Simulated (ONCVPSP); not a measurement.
**palladium (Pd): excitation energies, all-electron against ONCV**

- Element: palladium
- Generator: ONCVPSP 4.0.1
- Type: optimised norm-conserving Vanderbilt (ONCV)
- Functional: PBEsol
- Relativity: scalar-relativistic
- Frozen core: [Ar] 3d10
- Valence charge: 18
- Reference configuration: 4s2 4p6 4d10
- Partial waves: 4s: rc 1.60 bohr, ncon 5, nbas 8, qcut 8.7 1/bohr, 1 projector; 4p: rc 1.75 bohr, ncon 5, nbas 10, qcut 7.2 1/bohr, 3 projectors, debl 3.3 Ha; 4d: rc 1.45 bohr, ncon 4, nbas 8, qcut 5.9 1/bohr, local
- Local potential: the d channel
- Core correction: Teter function fitted to the true core (icmod 2), fcfact 0.15

Energies are relative to the spin-unpolarised reference configuration 4s2 4p6 4d10; without spin polarisation the order of configurations can differ from experiment. Not all tests gave a result: 1 of 4 tests not solved or not reliable.

| valence configuration | charge | ΔE all-electron (eV) | error AE − PS (meV) |
| --- | --- | --- | --- |
| 4s2 4p6 4d9 | +1 | 9.121 | -3.4 |
| 4s2 4p6 4d8 | +2 | 29.939 | -19 |
| 4s2 4p5 4d10 | +1 | 57.113 | -137 |

Time and hardware: the ONCVPSP run behind this took 2.6 s (wall time) on one thread (processor not recorded).
